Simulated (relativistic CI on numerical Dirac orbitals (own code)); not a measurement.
**Ts6+: computed level list**

Calculated at this level of theory: Dirac-Coulomb-Breit CI, separate exchange-only KLI orbitals for each configuration, model QED, unscaled Slater integrals (own radial code, finite nucleus).

Configuration list (outside the closed core [Rn] 5f14): 6d10.7s, 6d9.7s2, 6d10.7p, 6d10.7d, 6d9.7s.6f, 6d9.7s.7p, 6d10.7f, 6d10.6f, 6d10.8s, 6d9.7s.6g, 6d10.8p. Double excitations out of closed p, d and f shells are left out; levels of such configurations are missing from the list, as are those of other unlisted configurations, and high levels can miss mixing partners.

The lowest level is 6d10.7s 2S_1/2, with 100 % of that term; Hund's rules for 6d10.7s give 2S with J = 1/2, in agreement.

| No. | Configuration | Term | J | E (cm⁻¹) | % | Landé g | Lifetime (s) |
| --- | --- | --- | --- | --- | --- | --- | --- |
| 1 | 6d10.7s | 2S | 1/2 | 0 | 100 | 2.002 |  |
| 2 | 6d9.7s2 | 2D | 5/2 | 73068 | 100 | 1.200 | 4.55e-03 |
| 3 | 6d10.7p | 2P° | 1/2 | 109501 | 97 | 0.663 | 6.29e-10 |
| 4 | 6d9.7s2 | 2D | 3/2 | 122064 | 100 | 0.799 | 2.00e-05 |
| 5 | 6d9.7s.7p | 4P° | 5/2 | 161243 | 43 | 1.375 | 1.28e-08 |
| 6 | 6d9.7s.7p | 4F° | 7/2 | 176119 | 42 | 1.249 | 9.48e-10 |
| 7 | 6d9.7s.7p | 2F° | 5/2 | 180190 | 41 | 1.084 | 1.16e-09 |
| 8 | 6d9.7s.7p | 2P° | 3/2 | 180672 | 28 | 1.183 | 7.14e-10 |
| 9 | 6d9.7s.7p | 4F° | 3/2 | 212500 | 73 | 0.560 | 1.07e-09 |
| 10 | 6d10.7p | 2P° | 3/2 | 223220 | 88 | 1.301 | 1.37e-10 |
| 11 | 6d9.7s.7p | 2F° | 5/2 | 229454 | 45 | 1.000 | 8.15e-10 |
| 12 | 6d9.7s.7p | 4D° | 1/2 | 235103 | 59 | 0.466 | 1.30e-10 |
| 13 | 6d9.7s.7p | 2P° | 3/2 | 235641 | 32 | 1.213 | 1.01e-10 |
| 14 | 6d9.7s.7p | 4F° | 9/2 | 279237 | 100 | 1.333 | 5.27e-05 |
| 15 | 6d9.7s.7p | 2D° | 5/2 | 289188 | 41 | 1.350 | 4.29e-10 |
| 16 | 6d9.7s.7p | 4D° | 7/2 | 290065 | 66 | 1.343 | 1.11e-08 |
| 17 | 6d9.7s.7p | 4P° | 3/2 | 291406 | 37 | 1.336 | 9.44e-11 |
| 18 | 6d9.7s.7p | 2P° | 1/2 | 295118 | 75 | 1.042 | 5.25e-11 |
| 19 | 6d9.7s.7p | 2F° | 7/2 | 305724 | 71 | 1.172 | 3.13e-11 |
| 20 | 6d9.7s.7p | 2P° | 3/2 | 307986 | 68 | 1.192 | 2.10e-11 |
| 21 | 6d9.7s.7p | 2D° | 5/2 | 314082 | 65 | 1.150 | 2.68e-11 |
| 22 | 6d9.7s.7p | 4P° | 1/2 | 328605 | 69 | 1.938 | 3.99e-10 |
| 23 | 6d10.6f | 2F° | 5/2 | 331780 | 94 | 0.867 |  |
| 24 | 6d10.6f | 2F° | 7/2 | 332140 | 62 | 1.163 |  |
| 25 | 6d9.7s.7p | 4D° | 3/2 | 336205 | 46 | 1.256 | 2.71e-10 |
| 26 | 6d9.7s.7p | 4D° | 5/2 | 339816 | 30 | 1.159 | 3.73e-10 |
| 27 | 6d9.7s.7p | 2F° | 7/2 | 343996 | 53 | 1.167 | 2.45e-10 |
| 28 | 6d10.7d | 2D | 3/2 | 351723 | 100 | 0.799 | 3.90e-11 |
| 29 | 6d10.8s | 2S | 1/2 | 355500 | 100 | 2.002 | 6.33e-11 |
| 30 | 6d9.7s.7p | 2P° | 1/2 | 356859 | 80 | 0.556 | 2.58e-11 |
| 31 | 6d9.7s.7p | 2F° | 5/2 | 360735 | 61 | 0.983 | 2.91e-11 |
| 32 | 6d10.7d | 2D | 5/2 | 362247 | 100 | 1.200 | 8.84e-11 |
| 33 | 6d9.7s.7p | 2D° | 3/2 | 364317 | 73 | 0.890 | 2.42e-11 |
| 34 | 6d9.7s.6f | 4P° | 1/2 | 380825 | 94 | 2.549 |  |
| 35 | 6d9.7s.6f | 4P° | 3/2 | 384834 | 80 | 1.625 |  |
| 36 | 6d9.7s.6f | 4H° | 13/2 | 390992 | 100 | 1.231 |  |
| 37 | 6d9.7s.6f | 4P° | 5/2 | 391108 | 52 | 1.465 |  |
| 38 | 6d9.7s.6f | 4H° | 11/2 | 394232 | 73 | 1.133 |  |
| 39 | 6d10.8p | 2P° | 1/2 | 394635 | 85 | 0.658 | 8.37e-11 |
| 40 | 6d9.7s.6f | 4F° | 7/2 | 397942 | 51 | 1.288 |  |
| 41 | 6d9.7s.6f | 4H° | 9/2 | 398442 | 41 | 1.059 |  |
| 42 | 6d9.7s.6f | 4F° | 5/2 | 400330 | 44 | 1.141 |  |
| 43 | 6d9.7s.6f | 4F° | 9/2 | 400965 | 59 | 1.200 |  |
| 44 | 6d9.7s.6f | 4F° | 3/2 | 401864 | 43 | 0.701 |  |
| 45 | 6d9.7s.6f | 2P° | 1/2 | 401882 | 51 | 0.429 |  |
| 46 | 6d9.7s.6f | 4G° | 11/2 | 404311 | 68 | 1.215 |  |
| 47 | 6d9.7s.6f | 2P° | 3/2 | 405611 | 47 | 1.145 |  |
| 48 | 6d9.7s.6f | 4G° | 7/2 | 406130 | 32 | 0.979 |  |
| 49 | 6d9.7s.6f | 2G° | 9/2 | 407951 | 36 | 1.084 |  |
| 50 | 6d9.7s.6f | 2H° | 11/2 | 409645 | 82 | 1.117 |  |
| 51 | 6d9.7s.6f | 2G° | 7/2 | 411505 | 28 | 1.102 |  |
| 52 | 6d9.7s.6f | 2F° | 5/2 | 412845 | 44 | 0.879 |  |
| 53 | 6d9.7s.6f | 2D° | 5/2 | 416221 | 52 | 1.075 |  |
| 54 | 6d9.7s.6f | 2G° | 9/2 | 419074 | 71 | 1.079 |  |
| 55 | 6d9.7s.6f | 2F° | 7/2 | 419433 | 72 | 1.075 |  |
| 56 | 6d9.7s.6f | 4D° | 1/2 | 423487 | 55 | 0.372 |  |
| 57 | 6d9.7s.6f | 4D° | 3/2 | 425818 | 37 | 1.117 |  |
| 58 | 6d10.8p | 2P° | 3/2 | 436176 | 82 | 1.261 | 1.82e-10 |
| 59 | 6d9.7s.6f | 4H° | 7/2 | 443270 | 70 | 0.750 |  |
| 60 | 6d9.7s.6f | 4P° | 5/2 | 443272 | 34 | 1.368 |  |
| 61 | 6d9.7s.6f | 4H° | 9/2 | 447757 | 45 | 0.994 |  |
| 62 | 6d9.7s.6f | 2D° | 3/2 | 450774 | 45 | 0.760 |  |
| 63 | 6d9.7s.6f | 4F° | 5/2 | 451354 | 36 | 0.952 |  |
| 64 | 6d9.7s.6f | 2H° | 11/2 | 453140 | 66 | 1.122 |  |
| 65 | 6d9.7s.6f | 4F° | 7/2 | 453319 | 31 | 1.120 |  |
| 66 | 6d9.7s.6f | 2D° | 3/2 | 456121 | 43 | 1.000 |  |
| 67 | 6d9.7s.6f | 2H° | 9/2 | 457849 | 47 | 1.039 |  |
| 68 | 6d9.7s.6f | 2F° | 5/2 | 459195 | 50 | 0.808 |  |
| 69 | 6d9.7s.6f | 2F° | 7/2 | 461561 | 58 | 1.120 |  |
| 70 | 6d9.7s.6f | 2G° | 9/2 | 462727 | 47 | 1.058 |  |

Energies count from the lowest computed level; ° marks odd parity; lifetimes are radiative, by E1, M1, E2, M2, E3 decay to levels of this space only; some are left blank where a channel outside the calculation adds to the decay or the decay crosses a small, uncertain gap.

The mean weight of the leading LS term, summed over parents, in these 70 levels is 61 %, and that of the leading jj configuration (from the same eigenvectors) 84 %, so jj coupling describes them better and the LS labels are nominal.

At this charge configurations can still be misplaced by up to about 7 % of their energy. Levels and lines within the n = 5 or 6 shells can be off by up to 10 % or somewhat more, and those that change n by about 2 %, since core polarisation is missing.

LS names give the leading component of a level, which can be under half, so a name can repeat, a term be missing and a line seem to break the LS rules.

The run behind this took 1.4 s of wall time on one thread of Arm Neoverse V2. The host was shared, so the time is rough.
